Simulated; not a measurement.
Reaction (redistribution): `O[BH][SnH2][F]` + `[CH3][AlH][I]` → `[F][SnH2][I]` + `[CH3][AlH][BH]O`

Calculated with an electronic-structure code (gas phase, PBE0-D4/def2-TZVP geometries, no zero-point term in ΔE). CCSD(T)/CBS adds triple-zeta CCSD(T) − MP2 to the extrapolated MP2 energy (def2 sets, frozen cores). Functionals use def2-TZVPP. Elements past krypton have def2 core potentials. For I, Sn outer-core shells are correlated without core-valence functions, which leaves a few kJ/mol of doubt a bond. Each species was taken in one conformer, which may not be the lowest.

`O[BH][SnH2][F]`:

Cartesian coordinates in Å:
```
O -1.503 0.971 0.579
B -0.198 0.971 0.858
Sn 0.861 -0.607 -0.379
F -0.891 -1.061 -1.174
H -1.738 0.302 -0.090
H 0.244 1.736 1.661
H 1.827 -0.224 -1.733
H 1.398 -2.089 0.278
```

`[CH3][AlH][I]`:

Cartesian coordinates in Å:
```
C -0.070 -0.192 0.950
Al 0.276 0.096 -0.937
I -1.446 1.203 -2.342
H -0.009 -1.259 1.189
H -1.050 0.174 1.258
H 0.691 0.310 1.557
H 1.607 -0.332 -1.674
```

`[F][SnH2][I]`:

Cartesian coordinates in Å:
```
F -1.086 1.467 0.407
Sn 0.197 0.104 -0.013
I -1.185 -2.161 -0.171
H 0.817 0.528 -1.535
H 1.256 0.062 1.312
```

`[CH3][AlH][BH]O`:

Z-matrix (Å, degrees):
```
C
Al 1 1.964
H 1 1.096 2 110.3
H 1 1.094 2 115.1 3 121.6
H 1 1.096 2 110.4 3 -116.7
B 2 2.172 1 120.3 3 -120.3
H 2 1.596 1 116.9 3 59.6
O 6 1.357 2 121.7 1 0.6
H 6 1.205 2 125.2 1 -179.4
H 8 0.961 6 114.0 2 0.0
```

```
          species  revPBE energy (Eh)
 `O[BH][SnH2][F]`          -416.74287
  `[CH3][AlH][I]`          -580.70749
   `[F][SnH2][I]`          -613.21339
`[CH3][AlH][BH]O`          -384.19897
```

Q: Work out ΔE.

A: ΔE = (-613.21339) + (-384.19897) − (-416.74287) − (-580.70749) = 0.03800 Eh = +1.03 eV. CCSD(T)/CBS gives +1.09 eV.

Largest T1 diagnostic among the species: 0.015.

Leaving LDA and LC-ωPBE aside and taking each functional with its dispersion term where it has one, the values, not all of them listed here, spread over 0.10 eV, from revPBE-D4 to r2SCAN-D4. LDA lies +0.16 eV from PBE without D4. In def2-TZVPP, CCSD(T) changes the Hartree–Fock value by +0.18 eV (the triples alone add +0.02 eV) and MP2 changes it by +0.25 eV. At CCSD(T), def2-SVP lies +0.06 eV from the extrapolated value and def2-TZVPP +0.06 eV.

Wall times of runs on species here (5 to 10 atoms): revPBE-D4/def2-TZVPP single point (4 runs), 1.6 to 2.6 s each; LC-wPBE/def2-TZVPP single point (2 runs), 2.5 to 3.3 s each; PBE0-D4/def2-TZVPP single point (4 runs), 2.1 to 3.3 s each; r2SCAN-D4/def2-TZVPP single point (4 runs), 3.4 to 6 s each; PBE0-D4/def2-TZVP relaxation (4 runs), 13 s to 4.4 min each; PBE0-D4/def2-TZVP vibrational analysis (4 runs), 68 s to 2.4 min each. They ran on 2 threads of AMD EPYC 7B13 or Arm Neoverse V1 (where recorded). Some hosts were shared, and the program was a development build.
